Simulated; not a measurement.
Consider the redistribution: `CS[Si]O[SiH3]` + `F[Si](F)(Cl)O[SiH3]` → `[SiH3]O[Si]O[SiH3]` + `CS[Si](F)(F)Cl`.

Isolated molecules relaxed with PBE0-D4/def2-TZVP; ΔE leaves out vibrations. CCSD(T)/CBS adds triple-zeta CCSD(T) − MP2 to the extrapolated MP2 energy (def2 sets, frozen cores). Functionals use def2-TZVPP. One conformer a species, not always the lowest.

```tsv
level	ΔE (kJ/mol)
r2SCAN-D4	15.2
PBE0-D4	14.3
BHLYP	16.5
MP2/def2-SVP	15.9
```

(1) What does CCSD(T)/CBS give? (Best estimate.)

Largest T1 diagnostic among the species: 0.014.

Results:

(1) Computed: +14.7 kJ/mol. The listed levels differ from it by 0.5, -0.4, 1.8, 1.2 kJ/mol.

From BLYP to BHLYP (50 % exact exchange), in def2-TZVPP and without D4, ΔE moves by +4.9 kJ/mol. Leaving LDA and LC-ωPBE aside and taking each functional with its dispersion term where it has one, the values, not all of them listed here, spread over 8.6 kJ/mol, from ωB97X-V to BHLYP-D4. LDA lies +3.9 kJ/mol from PBE without D4. In def2-TZVPP, CCSD(T) changes the Hartree–Fock value by −3.5 kJ/mol (the triples alone add +0.0 kJ/mol) and MP2 changes it by −5.2 kJ/mol.

CCSD(T)/CBS has its own doubt, a few kJ/mol and more with outer-core shells, so smaller differences from it don't rank the levels.

Wall-clock times of runs on species here (9 to 11 atoms): PBE0-D4/def2-TZVPP single point (4 runs), 2.7 to 4.1 s each; PBE0-D4/def2-TZVP vibrational analysis (4 runs), 2.1 to 2.7 min each. They ran on 4 threads of various Arm Neoverse and Intel Xeon processors. The hosts were shared with other jobs. The program was a development build.
